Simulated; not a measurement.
Worked example: the barrier

An elementary step of C3H8Si, singlet (CH₆Si ([CH3][SiH3]) + C₂H₂ (C#C) → C₃H₈Si (CC=C[SiH3]); bonds formed: Si1–C6, C2–C7; bonds broken: Si1–C2). “Start” is the structure reached by relaxing down from the saddle towards the reactants; PBE0-D4/def2-TZVP structures. The saddle:

```tsv
atom	x (Å)	y (Å)	z (Å)
Si1	-0.6868	0.4375	0.7375
C2	0.1544	-1.2635	0.0025
H3	-1.7652	0.2830	-0.3088
H4	-1.6812	0.4746	1.8917
H5	0.5136	0.5655	1.6456
C6	0.3101	1.5374	-0.5838
C7	0.8101	0.4648	-1.0117
H8	-0.4454	-1.7782	0.7764
H9	-0.1845	-1.6765	-0.9462
H10	1.1905	-1.5061	0.2332
H11	0.3533	2.5934	-0.7867
H12	1.4311	-0.1318	-1.6496
```

Basis: def2-TZVPP and def2-QZVPP; cores frozen in the correlated methods.

Energies in eV:

| quantity | saddle | start |
| --- | --- | --- |
| Hartree–Fock, triple zeta (X = 3) | -11075.55680 | -11079.74076 |
| Hartree–Fock, quadruple zeta (X = 4) | -11075.95936 | -11080.13826 |
| MP2 correlation, X = 3 | -18.09128 | -17.11912 |
| MP2 correlation, X = 4 | -19.21661 | -18.22844 |
| CCSD(T) correlation, X = 3 | -20.25914 | -19.26733 |

(1) Work out the barrier at the basis limit: extrapolate Hartree–Fock as E(X) = E∞ + A exp(−7.88 √X) and the MP2 correlation as E(X) = E∞ + B X^−2.97 (the exponents that Neese and Valeev fitted for def2-TZVPP and QZVPP), then add CCSD(T) − MP2 in triple zeta.

The T1 diagnostic stays at or below 0.022.

Answers

(1) Each step is linear, so take the differences first (saddle − start): Hartree–Fock 4.18396 (X = 3) and 4.17890 (X = 4); MP2 correlation -0.97216 and -0.98817; CCSD(T) correlation -0.99181.
Two points give E∞ = E(4) + w [E(4) − E(3)], with w = 1/(exp(7.88 (2 − √3)) − 1) = 0.1377 for Hartree–Fock and w = 1/((4/3)^2.97 − 1) = 0.7407 for the correlation.
Hartree–Fock: 4.17890 + 0.1377 × (-0.00506) = 4.1782 eV.
MP2 correlation: -0.98817 + 0.7407 × (-0.01601) = -1.0000 eV.
CCSD(T) − MP2: -0.99181 − (-0.97216) = -0.0196 eV.
Sum: 4.1782 + (-1.0000) + (-0.0196) = 3.1586 eV, or 72.84 kcal/mol. Plain CCSD(T) in triple zeta gives 3.1921 eV, so the larger basis shifts the result by -0.0335 eV.

Labels in which every atom is bracketed show which atoms are joined, not bond orders.

For scale, one of the runs: CCSD(T)/def2-TZVPP, 247 basis functions (an equivalent command: `dft run in.yaml --threads 4`). Time: 95 s of wall clock on 4 CPU threads; the host was shared. Peak host memory: 5 GiB.
